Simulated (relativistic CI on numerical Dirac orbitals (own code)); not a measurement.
U6+: 6p photoemission

Computed with this model: Dirac-Coulomb-Breit CI, separate exchange-only KLI orbitals for each configuration, a model potential for QED, valence Slater integrals scaled by 0.8, multiplet model of photoemission in the sudden approximation; configurations [Xe] 4f14 5d10 6s2 6p6 → [Xe] 4f14 5d10 6s2 6p5; 300 K; Lorentzian 0.56 eV and Gaussian 0.5 eV FWHM. Energies are those of the free ion, without screening or charge transfer. The energies are binding energies and can lie tens of eV above those of solids. S is read from ⟨S²⟩ = S(S + 1).

free ion: ground-state S = 0.00, centroid 92.42 eV. Peaks (eV, height): 88.4 (100), 100.4 (50).

Strongest unbroadened transitions for free ion:

```json
{"Energy (eV)": "88.41", "Relative strength": "100.0"}
{"Energy (eV)": "100.43", "Relative strength": "50.0"}
```
